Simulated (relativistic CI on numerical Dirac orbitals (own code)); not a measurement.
Ds VIII: sensitivity of the levels to the model

Base calculation: Dirac-Coulomb-Breit CI, orbitals from a KLI potential per configuration, a model potential for QED, unscaled Slater integrals.

Configurations in the expansion (outside the closed core [Xe] 4f14 5d10 5f14 6s2): 6p6 6d3, 6p6 6d2 7s, 6p6 6d2 6f, 6p6 6d 7s 7p, 6p6 6d2 7p, 6p5 6d4, 6p6 6d 6f 7s, 6p6 6d2 6g, 6p6 6d2 7d, 6p6 6d2 8s, 6p6 6d 7s2, 6p6 6f 7s2, 6p6 7s2 7p, 6p6 6g 7s2, 6p6 7s2 7d, 6p6 6d 6f2, 6p6 6f2 7s, 6p6 6f3, 6p6 6f2 7p, 6p6 6f2 6g, 6p6 6f2 7d, 6p6 6d 7p2, 6p6 7s 7p2, 6p6 6f 7p2, 6p6 7p3, 6p6 6g 7p2, 6p6 7p2 7d, 6p6 6d 5g 7s, 6p6 5g 7s2, 6p6 5g 6f 7s, 6p6 5g 7s 7p, 6p6 5g 6g 7s, 6p6 5g 7s 7d, 6p6 6d 6f 7p, 6p6 6f 7s 7p, 6p6 6f 6g 7p, 6p6 6f 7p 7d, 6p6 6d 5g2, 6p6 5g2 7s, 6p6 5g2 6f, 6p6 5g2 7p, 6p6 5g2 6g, 6p6 5g2 7d. Double excitations out of closed p, d and f shells are left out; levels of such configurations are missing from the list, as are those of other unlisted configurations, and high levels can miss mixing partners. These lack a partner that the ground configuration has and come out too high: 6p6 6d2 8s.

Variants: (1) P86 correlation estimate; (2) QED terms removed; (3) one mean potential for all configurations. Shifts of the energy above 6p6 6d3 4F_3/2, in cm⁻¹, for the lowest level and the first level of each name with at least 55 % of one term (blank where a level changes its place among those of its configuration and J or its character, or is not in the variant):

```
            Level      Base     Δ(1)    Δ(2)    Δ(3)
   6p6 6d3 4F_3/2       0.0      0.0     0.0     0.0
   6p6 6d3 4F_5/2   20277.0    -16.8   -48.4  -169.4
   6p6 6d3 4P_1/2   30622.3    +34.9   -59.4  -121.8
   6p6 6d3 4P_5/2   48030.3    +19.1   -70.6  -124.7
  6p6 6d3 2H_11/2   63548.9     -6.8   -99.9  -253.7
   6p6 6d3 2D_5/2   65334.4    +45.1  -105.3  -207.8
   6p6 6d3 2F_7/2   70876.2    +79.3  -120.6  -215.2
6p6 6d2 7s 4F_3/2   87089.3  +3354.2  -888.2  -444.1
6p6 6d2 7s 4F_5/2   93333.7  +3256.7  -859.9  -392.6
   6p6 6d3 2D_3/2   98225.1    +99.4  -149.5  -219.0
6p6 6d2 7s 4P_1/2  109112.6  +3415.0  -910.1  -286.9
6p6 6d2 7s 4F_7/2  112995.9  +3417.6  -962.8  -426.4
6p6 6d2 7s 4P_3/2  123569.2  +3421.9  -962.1  -355.8
6p6 6d2 7s 4F_9/2  124952.6  +3410.3  -968.5  -370.2
```

At this charge configurations can still be misplaced by up to about 7 % of their energy. Terms inside the open d or f shell come out 10 to 20 % too wide with unscaled integrals. Levels and lines within the n = 5 or 6 shells can be off by up to 10 % or somewhat more, and those that change n by about 2 %, since core polarisation is missing.

Ionisation energy from the two ground configurations alone: base 96.67 eV; P86 correlation estimate 98.04 eV; QED terms removed 96.65 eV.

LS names give the leading component of a level, which can be under half, so a name can repeat, a term be missing and a line seem to break the LS rules.

Run times: 4 timed runs behind this needed 1.7 to 6.4 s of wall time each, on one thread of Arm Neoverse V2. The hosts were shared, so the times are rough.
